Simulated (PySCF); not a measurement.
- shielding tensors at PBE0/pcSseg-1 (GIAO)
- PBE0-D3(BJ)/def2-SVP structure
- run in PySCF 2.14
- no relativistic terms, equivalent nuclei averaged, gas phase, single conformer

Scale: ¹H and ¹³C vs TMS (reference shieldings calculated alike). Shifts are as computed. Against solution values, carbons near 30 ppm lie about +2 ppm off and those near 130 ppm about +5 ppm; carbons on Cl a further +5 ppm. Of 1211 compounds with measured shifts, 218 miss one by over three times the rms of a fit or turn the order of signals round; such compounds aren't used in these exercises. Carbons bonded to Cl come out too deshielded.

Q: Order these molecules by the shift of their most deshielded carbon, lowest δ first.
A. CCc1cccc(Cl)c1
B. C[C@@H]1CC[C@H]2CCC[C@H]21
C. C/N=C\C#N
D. C=NCC#N

A: B (52.9 ppm, sp3 CH in a ring), C (138.0 ppm, C=N carbon), A (152.3 ppm, substituted aromatic carbon), D (164.5 ppm, C=N carbon).

Q: How many ¹³C and ¹H signals does each give (equivalence by symmetry and fast rotation, but not about amide C–N or C=N bonds)? `C=NCC#N`, `C[C@@H]1CC[C@H]2CCC[C@H]21`, `CCc1cccc(Cl)c1`, `C/N=C\C#N`

A: C=NCC#N: 3 C, 3 H; C[C@@H]1CC[C@H]2CCC[C@H]21: 9 C, 14 H; CCc1cccc(Cl)c1: 8 C, 6 H; C/N=C\C#N: 3 C, 2 H.

Timing: 4 timed runs behind this (PBE0/pcSseg-1 NMR shielding; inputs of 9 to 25 atoms) took 5.7 to 53 s of wall time each, on one thread (processor not recorded).
